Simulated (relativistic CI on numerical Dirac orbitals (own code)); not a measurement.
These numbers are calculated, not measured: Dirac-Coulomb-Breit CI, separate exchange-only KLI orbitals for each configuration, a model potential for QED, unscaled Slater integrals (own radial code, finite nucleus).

The strongest absorption lines from the ground level of an ion, among the configurations computed and to levels below about 3060 eV (vacuum wavelength in nm, gf): 0.52296 (0.00048), 0.75116 (0.00033), 1.2275 (1.1), 1.3266 (0.16).

(1) Which ion is it?
A. Au⁶⁵⁺
B. At⁷¹⁺
C. At⁷³⁺
D. Bk⁸³⁺

Results:

(1) B. At⁷¹⁺ has 14 electrons and the ground level 3s²3p² ³P0; the strongest line goes to 3s²3p3d ³D°1. The pattern of lines fixes the number of electrons, and along that sequence the line energies rise steadily with the charge (about as its square where n changes within one kind of shell, about linearly where n is kept but much faster in heavy ions where fine structure, which grows about as Z⁴, sets the gap, and irregularly where shells cross), which fixes Z. Configurations outside the model, such as inner-shell arrays, can give stronger lines. At this charge energies of transitions that change n are usually good to better than 1 %, and those within a shell (Δn = 0) to a few per cent.

LS names give the leading component of a level, which can be under half, so a name can repeat, a term be missing and a line seem to break the LS rules.

The run behind this took 1.1 s on one thread (processor not recorded).
